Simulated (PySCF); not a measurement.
## Worked example: chemical shift, span and skew from a shielding tensor

Al(H)2(Me)(SH2) (CH7AlS), SMILES S.[CH3][AlH2] (of its parts, which are bonded in the computed structure), neutral, multiplicity 1. Atoms are numbered in the order given.

```xyz
10

Al    -0.7933    -0.8291     0.0000
H     -1.5943    -0.6795     1.3723
H     -1.5943    -0.6795    -1.3723
C      0.9273    -1.8016     0.0000
H      1.5403    -1.5845    -0.8925
H      0.7528    -2.8931     0.0000
H      1.5403    -1.5845     0.8925
S      0.1257     1.6284     0.0000
H      1.0466     1.4773     0.9814
H      1.0466     1.4773    -0.9814
```
Charge 0, spin multiplicity 1.

Geometry: B3LYP-D3(BJ)/def2-SVP.

GIAO shieldings from HF/pcSseg-1 (PySCF), non-relativistic, no solvent. The symmetric part of the tensor of C4 has the principal values 194.3, 195.3, 205.0 ppm. The same nucleus in TMS has σ = 192.6 ppm at this level (PySCF, at its B3LYP-D3(BJ)/def2-TZVP geometry).

Q: Work out the isotropic shielding, the ¹³C shift against TMS, the span and the skew.

A: 
σ(iso) = (σ11 + σ22 + σ33)/3 = 198.2 ppm. δ = σ(ref) − σ(iso) = 192.6 − (198.2) = -5.6 ppm.
Span Ω = σ33 − σ11 = 10.7 ppm. Skew κ = 3(σ(iso) − σ22)/Ω = 0.81. Tumbling in solution averages the tensor to δ; in a static solid the shielding alone would spread this spin-1/2 line over Ω.
